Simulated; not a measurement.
Fractional charge and spin in the 6p shell of curium: the spin-up occupation runs from 2 to 3 and the spin-down occupation from 2 to 3; the fullest corner is Cm3+, [Hg] 5f(up 3.5, down 3.5) 6p(up 3, down 3). All-electron calculation, scalar-relativistic Kohn-Sham, PBE, spin-polarised, spherical densities, point nucleus. Program: a radial shooting solver on a logarithmic mesh with Libxc functionals. Energy (eV) minus the two flat planes that join the four corners (they meet along the diagonal where the two added fractions sum to one electron); zero is where a piecewise linear energy would lie.

| down \ up | 2 | 2.25 | 2.5 | 2.75 | 3 |
|---|---|---|---|---|---|
| 2 | 0.000 | -1.198 | -1.593 | -1.192 | 0.000 |
| 2.25 | -1.198 | -1.541 | -1.089 | 0.151 | -1.147 |
| 2.5 | -1.593 | -1.089 | 0.201 | -1.049 | -1.525 |
| 2.75 | -1.192 | 0.151 | -1.049 | -1.477 | -1.140 |
| 3 | 0.000 | -1.147 | -1.525 | -1.140 | 0.000 |

Corners above the fullest one (they belong to Cm4+ and the next ion): (up 3, down 2) 55.660 eV, (up 2, down 3) 55.660 eV, (up 2, down 2) 124.60 eV. With half an added electron in each spin the energy lies 0.201 eV from the planes, and with half an added electron in spin up alone -1.593 eV. The planes are only a guide here: the flat-plane condition holds for ground states with one frontier orbital, while this shell lies below other occupied shells, so the corners above the fullest one are inner-hole states and not the ground states of those ions.

Cost: 15 timed runs behind this took 0.47 to 0.49 s of wall time each (median 0.48 s), on one thread (processor not recorded).
